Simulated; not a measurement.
Harmonic frequencies (cm⁻¹) at PBE0-D4/def2-TZVP from the program: 35, 76, 113, 130, 165, 189, 190, 234, 265, 338, 360, 395, 573, 585, 658, 1153, 1164, 1188, 1457, 1475, 1487, 3029, 3110, 3136.

Each molecule was computed in one conformer, which needn't be the lowest.

(1) Which molecule is it?
A. `[CH3][W]([NH2])(=[O])=[S]`
B. `[CH3][W](=[O])(=[O])[F]`
C. `C[O][W]([F])(=[S])=[S]`
D. `C[O][W]([F])(=[S])([Cl])[Cl]`

Answers

(1) D.

Wall-clock times of runs on species here: PBE0-D4/def2-TZVP vibrational analysis (4 runs), 67 s to 2.4 min each. They ran on 2 to 8 threads of various AMD EPYC, Arm Neoverse and Intel Xeon processors, plus one NVIDIA H100 GPU for one of the runs. Shared hosts and GPUs; development build.
